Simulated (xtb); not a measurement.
C3H9SeSi, charge -1, singlet, geometry from GFN2-xTB (a state made from the parent by changing its charge); xtb 6.7.1 with GFN2-xTB.

Starting point, a job that works:

xtb was given this input:
```
$ xtb mol.xyz --gfn 2 --chrg -1 --uhf 0 --json

# file mol.xyz
14

C     -0.77180922     1.32235238    -1.69682525
Si    -0.17134607    -0.17478338    -0.66996547
C      1.29729899    -0.92123172    -1.64069152
C     -1.57418854    -1.47085701    -0.76290977
Se     0.35722148     0.36438758     1.39674088
H     -1.02854891     1.03855189    -2.71440019
H     -1.64817593     1.76962183    -1.23853508
H     -0.00077427     2.08494746    -1.74212742
H      1.66046526    -1.81801787    -1.14877354
H      1.01906987    -1.18173069    -2.65884947
H      2.12079845    -0.21552517    -1.68457037
H     -1.82259483    -1.72564766    -1.79018422
H     -2.47090046    -1.09441245    -0.28093915
H     -1.28383199    -2.38157951    -0.24873466
```

It converges to -16.18519 Eh.

Edit:
```diff
-$ xtb mol.xyz --gfn 2 --chrg -1 --uhf 0 --json
+$ xtb mol.xyz --gfn 2 --chrg -1 --uhf 0 --alpb cchl3 --json
```

**Question.** What does the program do after this edit?

**Answer.** The solvent name is misspelt. The program stops before any SCF cycle: `-1- solv_model_loadInternalParam: solvent: 'cchl3' is not parametrized`.

Edit:
```diff
-H      1.66046526    -1.81801787    -1.14877354
+H     1.46072381   -1.32478549   -1.41932843
```

**Question.** Predict the outcome of the edited job.

**Answer.** Atom 9 was placed far too close to atom 3. The run ends without an error, but with the wrong result: -15.05884 Eh against -16.18519 Eh for the correct input (706.8 kcal/mol). Signs: gap 5.60 eV in place of 5.64 eV; gradient norm 5.759 Eh/bohr in place of 0.000 Eh/bohr.

Edit:
```diff
-H     -1.64817593     1.76962183    -1.23853508
+Hh    -1.64817593    1.76962183   -1.23853508
```

**Question.** What does the program do after this edit?

**Answer.** The element symbol of atom 7 was typed as Hh. The program stops before any SCF cycle: `-1- Error: Cannot map symbol to atomic number`.

Edit:
```diff
 # file mol.xyz
-14
+13
```

**Question.** What does the program do after this edit?

**Answer.** The first line of the XYZ file counts one atom too few, so xtb drops the last hydrogen and computes a different molecule, the odd-electron anion C3H8SeSi⁻. The run ends without an error, but with the wrong result: -15.57937 Eh against -16.18519 Eh for the correct input (380.2 kcal/mol). Signs: gap 5.43 eV in place of 5.64 eV; gradient norm 0.038 Eh/bohr in place of 0.000 Eh/bohr.
